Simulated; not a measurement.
A set of 12 reactions (group exchange), with CCSD(T)/CBS values in kJ/mol:

```tsv
reaction	ΔE
`C[O][Sc]([Cl])[Cl]` + `CO/C=C/F` → `CO/C(C)=C\F` + `[OH][Sc]([Cl])[Cl]`	-63.3
`[Cl][Hf]([Cl])([Cl])[SeH]` + `CC(=N)S` → `CC(=N)[SeH]` + `[SH][Hf]([Cl])([Cl])[Cl]`	8.6
`[SH][SnH3]` + `BP(N)[SiH3]` → `B[P]([SiH3])[SnH3]` + `NS`	76.1
`BCB(B)F` + `[AlH]1[SiH2][S]1` → `[BH2][Al]1[SiH2][S]1` + `BB(C)F`	30.4
`CCCCCCCCCCO` + `CCC` → `CCCCCO` + `CCCCCCCC`	-1.6
`[SiH3][Te]CCl` + `[SiH3]P` → `P[SiH2]CCl` + `[SiH3][TeH]`	-38.2
`C[SiH2]N[SiH3]` + `[CH3][AlH2]` → `C[SiH2][CH2][AlH2]` + `N[SiH3]`	48.4
`[OH][Al]([F])[CH2][SeH]` + `CC` → `C[CH2][Al]([OH])[F]` + `C[SeH]`	21.6
`CC(=O)O[SiH2]Cl` + `C1C[SiH2]1` → `Cl[SiH2][SiH]1CC1` + `CC(=O)O`	79.7
`O[Si](Cl)(Cl)O[SiH3]` + `C=C=CN` → `C=C=C(N)[SiH3]` + `O[Si](O)(Cl)Cl`	99.9
`B[SiH](C)C#C` + `BF` → `B[SiH](C)BF` + `C#C`	62.5
`O[Si](Cl)(Cl)O[SiH3]` + `NC(N)N` → `NC(N)(N)[SiH3]` + `O[Si](O)(Cl)Cl`	138.7
```

Program: an electronic-structure code. Geometries: PBE0-D4/def2-TZVP. ΔE: electronic, gas phase. CBS: MP2 limit from def2 TZ/QZ plus the TZ coupled-cluster correction, frozen cores. This one scheme is used for every species. Double bonds are as drawn, so ΔE can hold a change between cis and trans. Functionals use def2-TZVPP. def2 core potentials past Kr. For Hf, Sc, Se, Sn, Te outer-core shells are correlated without core-valence functions, which leaves a few kJ/mol of doubt a bond. Scalar relativity is left out up to krypton. Each species was taken in one conformer, which may not be the lowest. Close contacts that the SMILES don't draw, and that count in the energies: Se···Al 2.74 Å in `[OH][Al]([F])[CH2][SeH]`.

(1) Give the mean, mean absolute and largest difference (level minus CCSD(T)/CBS, kJ/mol) for: PBE-D4, r2SCAN-D4, PBE0-D4, ωB97X-V, ωB97M-V, B2PLYP, r2SCAN, PBE0, HF/def2-TZVPP, MP2/def2-TZVPP, CCSD/def2-TZVPP, CCSD(T)/def2-TZVPP, MP2/CBS(def2), CCSD/CBS(def2). (Best estimate.)

The largest T1 diagnostic in the set is 0.016, for `[BH2][Al]1[SiH2][S]1` (customary mark 0.02).

CCSD(T)/CBS is a level of theory with its own doubt, and the functionals carry their triple-zeta basis error, so these figures describe this set and don't rank the functionals.

## Answers

(1) The calculation gave: 
```
             level  mean  mean absolute  largest
            PBE-D4  -7.8            8.8    -25.5
         r2SCAN-D4  -2.0            4.1     -6.9
           PBE0-D4  -5.0            5.3    -18.4
           ωB97X-V  -0.9            1.9     -5.9
           ωB97M-V  -0.3            2.5     -7.6
            B2PLYP   1.4            3.4      6.1
            r2SCAN  -2.1            4.4      7.5
              PBE0  -4.9            6.0    -16.3
     HF/def2-TZVPP   8.5           13.3     37.4
    MP2/def2-TZVPP   1.4            3.0     11.2
   CCSD/def2-TZVPP   0.7            2.8      7.2
CCSD(T)/def2-TZVPP  -0.4            1.1     -3.0
     MP2/CBS(def2)   1.8            3.1     10.8
    CCSD/CBS(def2)   1.0            2.1      6.1
```

Wall-clock times of runs on species here (4 to 33 atoms): PBE-D4/def2-TZVPP single point (46 runs), 0.4 to 6.5 s each on 2 to 10 threads, plus one NVIDIA H100 GPU for 4 of the runs; r2SCAN-D4/def2-TZVPP single point (46 runs), 0.65 to 8 s each on 2 to 10 threads, plus one NVIDIA H100 GPU for 4 of the runs; wB97X-V/def2-TZVPP single point (46 runs), 0.85 to 14 s each on 2 to 10 threads, plus one NVIDIA H100 GPU for 4 of the runs; wB97M-V/def2-TZVPP single point (46 runs), 1.1 to 20 s each on 2 to 10 threads, plus one NVIDIA H100 GPU for 4 of the runs; PBE0-D4/def2-TZVP relaxation (46 runs), 1.9 s to 2.3 min each on 2 to 10 threads, plus one NVIDIA H100 GPU for 4 of the runs; PBE0-D4/def2-TZVP vibrational analysis (35 runs), 2.1 s to 3.7 min each on 2 to 4 threads. They ran on various AMD EPYC, Arm Neoverse and Intel Xeon processors (where recorded). Some hosts and some GPUs were shared, and the program was a development build.
